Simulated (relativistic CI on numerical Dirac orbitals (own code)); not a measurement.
# Energy levels of Fm50+

Computed by Dirac-Coulomb-Breit CI, KLI orbitals optimised for each configuration, QED by a radiative potential, unscaled Slater integrals (own radial code, finite nucleus).

CI space (outside the closed core [Ar] 3d10): 4s²4p⁶4d¹⁰4f⁴, 4s²4p⁶4d¹⁰4f³5s, 4s²4p⁵4d¹⁰4f⁵, 4s²4p⁶4d¹⁰4f²5s², 4s4p⁶4d¹⁰4f⁵, 4s²4p⁶4d¹⁰4f²5s5p, 4s²4p⁶4d¹⁰4f³5d, 4s²4p⁶4d⁹4f³5s², 4s²4p⁶4d¹⁰4f²5p², 4s²4p⁶4d¹⁰4f³6s. Levels of other configurations are missing.

The lowest level is 4s²4p⁶4d¹⁰4f⁴ ⁵I4, with 41 % of that term; Hund's rules for 4s²4p⁶4d¹⁰4f⁴ give ⁵I with J = 4, in agreement.

| No. | Configuration | Term | J | E (eV) | % | Next component (%) | Lifetime (s) |
| --- | --- | --- | --- | --- | --- | --- | --- |
| 1 | 4s²4p⁶4d¹⁰4f⁴ | ⁵I | 4 | 0.0000 | 41 | 39 ³H |  |
| 2 | 4s²4p⁶4d¹⁰4f⁴ | ³F | 2 | 6.7089 | 37 | 17 ³D | 1.78e+01 |
| 3 | 4s²4p⁶4d¹⁰4f⁴ | ⁵I | 5 | 18.8143 | 70 | 25 ³H | 7.78e-06 |
| 4 | 4s²4p⁶4d¹⁰4f⁴ | ³P | 0 | 20.7533 | 58 | 30 ⁵D | 9.46e-02 |
| 5 | 4s²4p⁶4d¹⁰4f⁴ | ⁵I | 4 | 22.7753 | 34 | 20 ³G | 9.37e-06 |
| 6 | 4s²4p⁶4d¹⁰4f⁴ | ⁵F | 1 | 24.2656 | 60 | 34 ³D | 1.73e-05 |
| 7 | 4s²4p⁶4d¹⁰4f⁴ | ³K | 6 | 24.4452 | 42 | 31 ⁵I | 4.79e-04 |
| 8 | 4s²4p⁶4d¹⁰4f⁴ | ³L | 7 | 25.5523 | 36 | 35 ³K | 9.23e-02 |
| 9 | 4s²4p⁶4d¹⁰4f⁴ | ³G | 3 | 26.0732 | 45 | 24 ⁵F | 2.28e-05 |
| 10 | 4s²4p⁶4d¹⁰4f⁴ | ³M | 8 | 26.2766 | 33 | 26 ¹L | 6.01e-01 |
| 11 | 4s²4p⁶4d¹⁰4f⁴ | ⁵G | 2 | 26.5528 | 40 | 16 ³D | 1.81e-05 |
| 12 | 4s²4p⁶4d¹⁰4f⁴ | ⁵G | 3 | 27.4401 | 38 | 30 ³F | 7.46e-06 |
| 13 | 4s²4p⁶4d¹⁰4f⁴ | ³P | 2 | 28.7588 | 30 | 22 ⁵S | 4.58e-05 |
| 14 | 4s²4p⁶4d¹⁰4f⁴ | ³G | 5 | 31.2674 | 24 | 24 ³I | 6.80e-05 |
| 15 | 4s²4p⁶4d¹⁰4f⁴ | ³F | 4 | 35.2604 | 27 | 22 ¹G | 9.35e-05 |
| 16 | 4s²4p⁶4d¹⁰4f⁴ | ⁵D | 1 | 38.3107 | 62 | 38 ³P | 1.21e-05 |
| 17 | 4s²4p⁶4d¹⁰4f⁴ | ⁵G | 4 | 40.4770 | 24 | 18 ³H | 3.93e-05 |
| 18 | 4s²4p⁶4d¹⁰4f⁴ | ⁵I | 6 | 41.0139 | 33 | 20 ³K | 8.44e-06 |
| 19 | 4s²4p⁶4d¹⁰4f⁴ | ³K | 6 | 41.8318 | 31 | 25 ⁵I | 7.50e-06 |
| 20 | 4s²4p⁶4d¹⁰4f⁴ | ³G | 5 | 43.7333 | 26 | 22 ⁵G | 5.41e-05 |
| 21 | 4s²4p⁶4d¹⁰4f⁴ | ⁵D | 2 | 44.2427 | 39 | 15 ³F | 3.76e-05 |
| 22 | 4s²4p⁶4d¹⁰4f⁴ | ⁵D | 3 | 44.3492 | 26 | 24 ³F | 6.64e-05 |
| 23 | 4s²4p⁶4d¹⁰4f⁴ | ⁵I | 7 | 44.4251 | 50 | 34 ³L | 7.69e-06 |
| 24 | 4s²4p⁶4d¹⁰4f⁴ | ³M | 8 | 45.9272 | 39 | 30 ³K | 8.74e-06 |
| 25 | 4s²4p⁶4d¹⁰4f⁴ | ³H | 4 | 46.9791 | 28 | 19 ⁵F | 3.82e-06 |
| 26 | 4s²4p⁶4d¹⁰4f⁴ | ³G | 5 | 47.5127 | 17 | 16 ⁵I | 5.33e-06 |
| 27 | 4s²4p⁶4d¹⁰4f⁴ | ⁵F | 2 | 48.0334 | 56 | 33 ¹D | 4.86e-06 |
| 28 | 4s²4p⁶4d¹⁰4f⁴ | ³G | 3 | 48.4337 | 45 | 27 ⁵F | 5.36e-06 |
| 29 | 4s²4p⁶4d¹⁰4f⁴ | ³P | 1 | 49.6157 | 62 | 25 ⁵F | 7.25e-06 |
| 30 | 4s²4p⁶4d¹⁰4f⁴ | ³M | 9 | 50.2067 | 72 | 28 ³L | 1.13e-05 |
| 31 | 4s²4p⁶4d¹⁰4f⁴ | ⁵S | 2 | 50.2352 | 37 | 23 ¹D | 6.18e-06 |
| 32 | 4s²4p⁶4d¹⁰4f⁴ | ³L | 8 | 50.6617 | 61 | 34 ¹L | 2.22e-05 |
| 33 | 4s²4p⁶4d¹⁰4f⁴ | ³F | 4 | 51.3813 | 45 | 17 ⁵F | 8.69e-06 |
| 34 | 4s²4p⁶4d¹⁰4f⁴ | ³P | 0 | 52.0478 | 91 | 9 ⁵D | 2.09e-05 |
| 35 | 4s²4p⁶4d¹⁰4f⁴ | ³H | 5 | 52.2478 | 41 | 23 ³I | 1.08e-05 |
| 36 | 4s²4p⁶4d¹⁰4f⁴ | ³I | 6 | 52.5187 | 52 | 29 ³H | 1.34e-05 |
| 37 | 4s²4p⁶4d¹⁰4f⁴ | ³F | 2 | 52.7522 | 39 | 28 ⁵G | 4.92e-06 |
| 38 | 4s²4p⁶4d¹⁰4f⁴ | ³I | 7 | 53.8537 | 40 | 32 ¹K | 1.61e-05 |
| 39 | 4s²4p⁶4d¹⁰4f⁴ | ³D | 3 | 54.1085 | 38 | 38 ³F | 1.24e-05 |
| 40 | 4s²4p⁶4d¹⁰4f⁴ | ⁵G | 4 | 54.3650 | 24 | 21 ³H | 5.34e-06 |
| 41 | 4s²4p⁶4d¹⁰4f⁴ | ¹I | 6 | 54.8516 | 34 | 33 ³H | 1.45e-05 |
| 42 | 4s²4p⁶4d¹⁰4f⁴ | ¹N | 10 | 56.0427 | 52 | 47 ³M | 1.15e-03 |
| 43 | 4s²4p⁶4d¹⁰4f⁴ | ³H | 4 | 57.6117 | 39 | 27 ³F | 8.91e-06 |
| 44 | 4s²4p⁶4d¹⁰4f⁴ | ³K | 6 | 58.3406 | 40 | 33 ⁵G | 1.10e-05 |
| 45 | 4s²4p⁶4d¹⁰4f⁴ | ³I | 5 | 58.7383 | 28 | 27 ³H | 1.46e-05 |

Energies count from the lowest computed level; lifetimes are radiative, by E1, M1, E2, M2 decay to levels of this space only.

The mean weight of the leading LS term, summed over parents, in these 45 levels is 42 %, and that of the leading jj configuration (from the same eigenvectors) 91 %, so jj coupling describes them better and the LS labels are nominal.

At this charge energies of transitions that change n are usually good to better than 1 %, and those within a shell (Δn = 0) to a few per cent.

LS names give the leading component of a level, which can be under half, so a name can repeat, a term be missing and a line seem to break the LS rules.

Timing: the calculation behind this took 1.5 s of wall time on one thread (processor not recorded).
